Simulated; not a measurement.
Reaction (cleavage of the Ga–Ge bond): `C#[C][GeH2][GaH2]` + `CNC` → `C[N](C)[GaH2]` + `C#[C][GeH3]`

Computed with an electronic-structure code on PBE0-D4/def2-TZVP structures; ΔE is electronic, products minus reactants. CBS: MP2 limit from def2 TZ/QZ plus the TZ coupled-cluster correction, frozen cores. Functionals use def2-TZVPP. For Ga, Ge outer-core shells are correlated without core-valence functions, which leaves a few kJ/mol of doubt a bond. Scalar relativity is left out up to krypton.

CCSD(T)/CBS gives -24.5 kJ/mol.

Problem. Another level gave -26.4 kJ/mol. Which?
A. revPBE-D4/def2-TZVPP
B. HF/def2-TZVPP
C. r2SCAN-D4/def2-TZVPP
D. B97M-V/def2-TZVPP

Solution. D. B97M-V -26.4, r2SCAN-D4 -20.7, revPBE-D4 -16.4, HF/def2-TZVPP -10.8 kJ/mol.

Largest T1 diagnostic among the species: 0.015.

From r2SCAN to r2SCAN0 (25 % exact exchange), in def2-TZVPP and without D4, ΔE moves by +5.2 kJ/mol. In def2-TZVPP, CCSD(T) changes the Hartree–Fock value by −15.2 kJ/mol (the triples alone add −3.4 kJ/mol) and MP2 changes it by −19.3 kJ/mol. The D4 term adds −4.0 kJ/mol with B3LYP and −2.0 kJ/mol with PBE0; it sums over pairs of atoms, weighted by their polarisabilities, and B3LYP, whose exchange is more repulsive, gets the larger term.

CCSD(T)/CBS has its own doubt, a few kJ/mol and more with outer-core shells, so smaller differences from it don't rank the levels.

B3LYP here is the variant with VWN-RPA as its local correlation; programs differ in this.

Wall times of runs on species here (7 to 12 atoms): revPBE-D4/def2-TZVPP single point (4 runs), 1.3 to 2.7 s each; PBE0-D4/def2-TZVPP single point (4 runs), 1.6 to 3.2 s each; PBE0-D4/def2-TZVP relaxation (4 runs), 9.5 to 83 s each; PBE0-D4/def2-TZVP vibrational analysis (4 runs), 67 s to 2.8 min each. They ran on 2 to 4 threads of Arm Neoverse V1 or Arm Neoverse V2 (where recorded). Some hosts were shared, and the program was a development build.
